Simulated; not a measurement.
Values are calculated unless marked as measured or tabulated.
Ionisation ladder of bohrium, from Bh to Bh15+. Each ion is in the ground configuration listed by NIST, and IE = E(next ion) - E(this ion). Level of theory: non-relativistic Kohn-Sham, PBE, spin-polarised, spherical densities, point nucleus; open shells are filled with parallel spins first (spin-orbit coupling, left out, can overturn this in heavy ions); relativity is left out, which matters for an element this heavy (a radial shooting solver on a logarithmic mesh with Libxc functionals).

species      configuration  E (hartree)  IE, Delta-SCF (eV)  IE, NIST (eV)       kind  error (eV)
Bh       [Rn] 5f14 6d5 7s2  -36739.4123              12.736            7.7  semi-emp.      +5.036
Bh+      [Rn] 5f14 6d4 7s2  -36738.9442              13.423           17.5  semi-emp.      -4.077
Bh2+     [Rn] 5f14 6d4 7s1  -36738.4510              21.779           26.7  semi-emp.      -4.921
Bh3+         [Rn] 5f14 6d4  -36737.6506              39.110           37.3  semi-emp.      +1.810
Bh4+         [Rn] 5f14 6d3  -36736.2133              50.952           49.0  semi-emp.      +1.952
Bh5+         [Rn] 5f14 6d2  -36734.3409              63.354           62.1  semi-emp.      +1.254
Bh6+         [Rn] 5f14 6d1  -36732.0127              76.221           74.9  semi-emp.      +1.321
Bh7+             [Rn] 5f14  -36729.2116              149.55            134     theory       +15.6
Bh8+             [Rn] 5f13  -36723.7157              173.51            148     theory       +25.5
Bh9+             [Rn] 5f12  -36717.3391              198.26            178     theory       +20.3
Bh10+            [Rn] 5f11  -36710.0531              223.75            198     theory       +25.7
Bh11+            [Rn] 5f10  -36701.8306              249.92            228     theory       +21.9
Bh12+             [Rn] 5f9  -36692.6461              276.75            255     theory       +21.8
Bh13+             [Rn] 5f8  -36682.4756              304.20            281     theory       +23.2
Bh14+             [Rn] 5f7  -36671.2963              339.29            318     theory       +21.3
Bh15+             [Rn] 5f6  -36658.8276              368.41            337     theory       +31.4

Reference values: NIST Atomic Spectra Database (exp. = measured, semi-emp. = semi-empirical, theory = theoretical value adopted there). The ionisation energy per charge of the ion left behind rises most, in proportion, at Bh7+ ([Rn] 5f14), from 10.889 to 18.694 eV. Against the entries that are not theoretical the mean signed error is +5.2 % and the largest +65.4 %. Relativity is left out here, which matters for elements this heavy. Open shells are spherical and high-spin; term and fine-structure splittings are not resolved.

Run times: 17 timed runs behind this took 0.2 to 0.24 s of wall time each (median 0.22 s), on one thread (processor not recorded).
